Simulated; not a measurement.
Breaking the B1–F4 bond in BFH4O (SMILES BF.O) (multiplicity 1 held, fragments rigid). Energies count from the point at 1.376 Å.
Geometry at that point (charge 0, multiplicity 1):
```xyz
7

B     -0.6971     0.2421     0.1535
H     -0.9335     0.3911     1.3210
H     -1.5498    -0.1785    -0.5795
F      0.1568     1.1684    -0.4011
O      0.3463    -1.1962     0.2463
H      1.1241    -0.9713     0.7764
H      0.6629    -1.3976    -0.6458
```

U- levels take the lowest unrestricted solution at each point, which mixes spins at long bonds. Active spaces are followed from a long bond inwards. Curves can end on different states.

Frozen-core correlation.

Codes used: unnamed code (Gaussian basis) for Hartree–Fock, density functionals and correlated methods. Each number belongs to the level named beside it.

Question: Estimate the energy at R = 4.405 Å that U-CCSD/cc-pVDZ returns for this input.

Answer: 638 kJ/mol

Doubts at one or more of the structures used: a spin-contaminated determinant (U-CCSD/cc-pVDZ).

The program is a quantum-chemistry and plane-wave code.
